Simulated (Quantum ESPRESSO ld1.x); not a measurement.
All-electron atom: Fm24+ in [Xe] 4f14 5d6 6s2 (not the ground configuration). Calculated with ld1.x of Quantum ESPRESSO 7.5: Dirac Kohn-Sham, BLYP, spin-unpolarised, spherical densities, point nucleus; open shells fill j = l - 1/2 first.

Normalised radial functions P(r) = r R(r) (large component), r in bohr:

| r | 4f7/2 | 5p3/2 |
|---|---|---|
| 0.001734 | 0.0000 | 0.0125 |
| 0.002276 | 0.0000 | 0.0202 |
| 0.003012 | 0.0000 | 0.0327 |
| 0.003953 | 0.0000 | 0.0517 |
| 0.005231 | 0.0000 | 0.0814 |
| 0.006866 | 0.0001 | 0.1239 |
| 0.009085 | 0.0004 | 0.1852 |
| 0.01192 | 0.0010 | 0.2631 |
| 0.01578 | 0.0028 | 0.3566 |
| 0.02071 | 0.0074 | 0.4423 |
| 0.02718 | 0.0186 | 0.4861 |
| 0.03597 | 0.0462 | 0.4291 |
| 0.04721 | 0.1057 | 0.2196 |
| 0.06246 | 0.2310 | -0.1520 |
| 0.08199 | 0.4538 | -0.5307 |
| 0.1085 | 0.8170 | -0.6514 |
| 0.1424 | 1.2736 | -0.2662 |
| 0.1884 | 1.7181 | 0.4975 |
| 0.2473 | 1.9159 | 0.9386 |
| 0.3246 | 1.7291 | 0.4686 |
| 0.4295 | 1.1989 | -0.7134 |
| 0.5637 | 0.6177 | -1.5082 |
| 0.7459 | 0.2089 | -1.3107 |
| 0.9791 | 0.0440 | -0.6168 |
| 1.295 | 0.0045 | -0.1442 |
| 1.7 | 0.0002 | -0.0158 |
| 2.25 | 0.0000 | -0.0006 |
| 2.953 | 0.0000 | 0.0000 |

4f7/2: eigenvalue -1160.2 eV, 0 radial nodes, <r> = 0.303 bohr, 90 % of the charge inside 0.464 bohr. 5p3/2: eigenvalue -819.10 eV, 3 radial nodes at r = 0.0563, 0.158, 0.365 bohr, <r> = 0.626 bohr, 90 % of the charge inside 0.879 bohr.

Run time: the calculation behind this took 0.75 s on one thread (processor not recorded).
